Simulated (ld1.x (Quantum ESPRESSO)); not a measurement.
# PBE PAW dataset for Ce (Z = 58), fully relativistic all-electron reference.

ld1.x (Quantum ESPRESSO) 7.5 input, shortened:

```
&input
   title='Ce', zed=58., rel=2, dft='PBE', iswitch=3,
   config='[Xe] 4f1 5d1 6s0 6p0', rel_dist='average'
 /
 &inputp
   pseudotype=3, lpaw=.true., tm=.true., lloc=-1, rcloc=2.45,
   nlcc=.true., rcore=1.75,
   which_augfun='PSQ', rmatch_augfun_nc=.true.
 /
6
5S  1  0   2.00   0.00  1.90  2.35  0.0
6S  2  0   0.00   0.00  1.90  2.35  0.0
5P  2  1   6.00   0.00  2.20  2.55  0.0
6P  3  1   0.00   0.00  2.20  2.55  0.0
5D  3  2   1.00   0.00  1.70  2.25  0.0
5D  3  2   0.00   0.05  1.70  2.25  0.0
 &test
   configts(1)='5s2 5p6 5d1 6s0 6p0'
 /
```

Open shells are filled in proportion to 2j + 1 (rel_dist='average').

Question: Is a potential produced?

Answer: No. ld1.x (Quantum ESPRESSO) 7.5 stopped with "new_paw_hamiltonian: negative rho": the spherical valence density built from the smooth waves and the augmentation charge turned negative at some radius.

Time and hardware: the run behind this lasted 0.24 s of wall time on one thread (processor not recorded).
